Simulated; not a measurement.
Species: Rf3+. Configuration: [Rn] 5f13 7p2 (not the ground configuration).

Calculated with a radial shooting solver on a logarithmic mesh with Libxc functionals: Dirac Kohn-Sham, BLYP, spin-unpolarised, spherical densities, finite nucleus; open shells fill j = l - 1/2 first; Fermi nuclear charge, rms radius 5.95 fm (estimated from 0.836 A^(1/3) + 0.57 fm).

Energy parts (Ry):
part                        energy
total                  -77423.5205
kinetic                102715.2191
electron-nucleus      -206936.6040
Hartree                 28009.4393
exchange-correlation    -1211.5750

Orbitals (lengths in bohr, moments of r in powers of bohr; r(max) is where P^2 peaks):
| orbital | occ. | eigenvalue (Ry) | <r^4> | r(max) |
|---|---|---|---|---|
| 1s1/2 | 2 | -11551.89 | 9.893e-08 | 0.006357 |
| 2s1/2 | 2 | -2268.682 | 0.00001250 | 0.03978 |
| 2p1/2 | 2 | -2201.931 | 6.791e-06 | 0.02712 |
| 2p3/2 | 4 | -1673.252 | 0.00001646 | 0.03777 |
| 3s1/2 | 2 | -596.3800 | 0.0004451 | 0.1133 |
| 3p1/2 | 2 | -564.6866 | 0.0003663 | 0.1039 |
| 3p3/2 | 4 | -439.0513 | 0.0006946 | 0.1247 |
| 3d3/2 | 4 | -389.2937 | 0.0004254 | 0.09486 |
| 3d5/2 | 6 | -365.9552 | 0.0005050 | 0.1002 |
| 4s1/2 | 2 | -164.5557 | 0.008540 | 0.2510 |
| 4p1/2 | 2 | -149.5126 | 0.008391 | 0.2457 |
| 4p3/2 | 4 | -114.8102 | 0.01469 | 0.2845 |
| 4d3/2 | 4 | -91.18101 | 0.01438 | 0.2708 |
| 4d5/2 | 6 | -85.17695 | 0.01659 | 0.2813 |
| 4f5/2 | 6 | -54.04721 | 0.01469 | 0.2329 |
| 4f7/2 | 8 | -52.34100 | 0.01571 | 0.2373 |
| 5s1/2 | 2 | -41.14405 | 0.1333 | 0.5064 |
| 5p1/2 | 2 | -34.74284 | 0.1507 | 0.5144 |
| 5p3/2 | 4 | -25.41880 | 0.2671 | 0.5902 |
| 5d3/2 | 4 | -16.06092 | 0.3900 | 0.6191 |
| 5d5/2 | 6 | -14.69462 | 0.4581 | 0.6422 |
| 5f5/2 | 6 | -4.16304 | 1.711 | 0.7312 |
| 5f7/2 | 7 | -3.93303 | 1.926 | 0.7464 |
| 6s1/2 | 2 | -8.32970 | 2.863 | 1.043 |
| 6p1/2 | 2 | -6.28532 | 4.187 | 1.115 |
| 6p3/2 | 4 | -4.65559 | 8.477 | 1.317 |
| 7p1/2 | 2 | -1.79154 | 133.8 | 2.713 |
| 7p3/2 | 0 | -1.51845 | 230.6 | 3.164 |

The highest occupied level is 7p1/2 at -24.375 eV. Summed over all electrons, <r^2> = 60.00 bohr^2, which gives a Langevin (diamagnetic) susceptibility term of -47.5 x 10^-6 cm^3/mol. The density falls to 0.001 e/bohr^3 at r = 4.37 bohr. The electron density at the nucleus is 1.719e+07 e/bohr^3.

Run time: the calculation behind this took 0.27 s on one thread (processor not recorded).
